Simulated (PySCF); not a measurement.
lithium hydride (HLi), singlet, geometry from GFN2-xTB (which makes the Li–H bond much too short).

The PySCF input:
```python
from pyscf import gto, scf, dft

mol = gto.M(
    atom='''
Li   -0.00000000   -0.00000000   -0.34356182
H     0.00000000    0.00000000    1.03068545
''',
    basis='aug-cc-pvdz',
    verbose=4,
)

mf = dft.RKS(mol)
mf.xc = 'b3lyp'
mf.kernel()
```

**Question.** Give the total energy at the level B3LYP/aug-cc-pVDZ in PySCF.

**Answer.** -8.0764 Eh

**Question.** What Mulliken (on the basis functions themselves) charges in atom order does B3LYP/aug-cc-pVDZ give?

**Answer.** Li1 -0.12, H2 0.12. The signs are an artefact of Mulliken's partition with diffuse functions: lithium is the positive end of the molecule.

**Question.** Predict the HOMO energy from B3LYP/aug-cc-pVDZ.

**Answer.** -5.47 eV

**Question.** Predict the number of basis functions from B3LYP/aug-cc-pVDZ.

**Answer.** 32

**Question.** Estimate the nuclear repulsion energy that B3LYP/aug-cc-pVDZ returns for this input.

**Answer.** 1.1552 Eh

**Question.** Estimate the HOMO-LUMO gap that B3LYP/aug-cc-pVDZ returns for this input.

**Answer.** 4.21 eV
